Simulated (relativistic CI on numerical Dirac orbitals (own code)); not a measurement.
**Electric-dipole lines of Ds108+**

Calculated at this level of theory: Dirac-Coulomb-Breit CI, KLI orbitals optimised for each configuration, model QED (radiative potential, 1s self-energy scaled to tabulated hydrogen-like ionisation energies), unscaled Slater integrals (own radial code, finite nucleus).

Configuration list: 1s2, 1s 2s, 1s 2p, 1s 3s, 1s 3p, 1s 3d, 1s 4s, 1s 4p, 1s 4d, 1s 4f, 1s 5s, 1s 5p, 1s 5d, 1s 5f, 1s 5g, 1s 6s, 1s 6p, 1s 6d, 2s2. Levels of other configurations are missing.

| λ vac (nm) | Lower | Upper | A (s⁻¹) | E lower (10³ cm⁻¹) | E upper (10³ cm⁻¹) |
| --- | --- | --- | --- | --- | --- |
| 0.03626 | 1s 2p 3P°_1 [3] | 1s 3d 3D_2 [13] | 9.73e+15 | 1193218 | 1469011 |
| 0.05192 | 1s 2p 3P°_2 [6] | 1s 3d 3D_3 [16] | 8.87e+15 | 1282168 | 1474758 |
| 0.05207 | 1s 2p 1P°_1 [7] | 1s 3d 1D_2 [17] | 7.96e+15 | 1282779 | 1474821 |
| 0.10561 | 1s 3d 3D_3 [16] | 1s 5f 3F°_4 [45] | 6.44e+14 | 1474758 | 1569449 |
| 0.11190 | 1s 2s 3S_1 [2] | 1s 2p 3P°_2 [6] | 7.70e+14 | 1192803 | 1282168 |
| 0.14318 | 1s 3p 3P°_2 [12] | 1s 4d 3D_3 [27] | 9.66e+14 | 1468988 | 1538831 |
| 0.14323 | 1s 3d 3D_2 [13] | 1s 4f 3F°_3 [26] | 1.96e+15 | 1469011 | 1538828 |
| 0.14343 | 1s 3d 3D_1 [14] | 1s 4f 3F°_2 [28] | 1.76e+15 | 1469124 | 1538847 |
| 0.14354 | 1s 3p 1P°_1 [15] | 1s 4d 1D_2 [29] | 8.71e+14 | 1469190 | 1538859 |
| 0.15336 | 1s 3d 3D_3 [16] | 1s 4f 3F°_4 [30] | 1.93e+15 | 1474758 | 1539964 |
| 0.15348 | 1s 3d 1D_2 [17] | 1s 4f 1F°_3 [31] | 1.84e+15 | 1474821 | 1539977 |
| 0.30766 | 1s 4p 3P°_2 [22] | 1s 5d 3D_3 [41] | 1.95e+14 | 1536361 | 1568865 |
| 0.30779 | 1s 4d 3D_2 [23] | 1s 5f 3F°_3 [40] | 3.47e+14 | 1536374 | 1568863 |
| 0.30816 | 1s 4d 3D_1 [24] | 1s 5f 3F°_2 [42] | 3.12e+14 | 1536422 | 1568873 |
| 0.30835 | 1s 4p 1P°_1 [25] | 1s 5d 1D_2 [43] | 1.76e+14 | 1536448 | 1568879 |
| 0.32658 | 1s 4f 3F°_3 [26] | 1s 5g 3G_4 [44] | 5.99e+14 | 1538828 | 1569449 |
| 0.32660 | 1s 4d 3D_3 [27] | 1s 5f 3F°_4 [45] | 3.64e+14 | 1538831 | 1569449 |
| 0.32672 | 1s 4f 3F°_2 [28] | 1s 5g 3G_3 [46] | 5.70e+14 | 1538847 | 1569454 |
| 0.32683 | 1s 4d 1D_2 [29] | 1s 5f 1F°_3 [47] | 3.47e+14 | 1538859 | 1569456 |
| 0.33528 | 1s 4f 3F°_4 [30] | 1s 5g 3G_5 [48] | 5.99e+14 | 1539964 | 1569790 |
| 0.33538 | 1s 4f 1F°_3 [31] | 1s 5g 1G_4 [49] | 5.82e+14 | 1539977 | 1569794 |
| 0.37662 | 1s 3s 3S_1 [8] | 1s 3p 3P°_2 [12] | 1.27e+14 | 1442436 | 1468988 |
| 0.37666 | 1s 3p 3P°_1 [9] | 1s 3d 3D_2 [13] | 9.03e+13 | 1442462 | 1469011 |
| 0.56706 | 1s 5p 3P°_2 [36] | 1s 6d 3D_3 [58] | 5.64e+13 | 1567598 | 1585232 |
| 0.91212 | 1s 4p 3P°_1 [19] | 1s 4d 3D_2 [23] | 2.72e+13 | 1525410 | 1536374 |
| 0.91317 | 1s 4s 3S_1 [18] | 1s 4p 3P°_2 [22] | 3.07e+13 | 1525410 | 1536361 |
| 1.8182 | 1s 5p 3P°_1 [32] | 1s 5d 3D_2 [37] | 9.43e+12 | 1562105 | 1567605 |
| 1.8213 | 1s 5s 3S_1 [33] | 1s 5p 3P°_2 [36] | 9.90e+12 | 1562107 | 1567598 |
| 3.1946 | 1s 6p 3P°_1 [50] | 1s 6d 3D_2 [55] | 3.82e+12 | 1581374 | 1584505 |
| 3.2007 | 1s 6s 3S_1 [51] | 1s 6p 3P°_2 [54] | 3.90e+12 | 1581376 | 1584500 |

Terms are leading LS components. Brackets give the number of a level in order of energy, since labels repeat. The list gives strong lines, with weight on those to low levels, without lines whose two gauges differ by over a factor of 2.5, among the lowest 59 of 60 levels, so that lines to higher ones, which can be the strongest, are missing. Levels whose partners in the same complex of configurations lie outside the list can be far off, and so can their lines. Rates are taken at the computed energies, electric ones in the length gauge.

At this charge energies of transitions that change n are usually good to better than 1 %, and those within a shell (Δn = 0) to a few per cent.

LS names give the leading component of a level, which can be under half, so a name can repeat, a term be missing and a line seem to break the LS rules.

Time and hardware: a run of the calculation behind this took 3.4 s on one thread (processor not recorded).
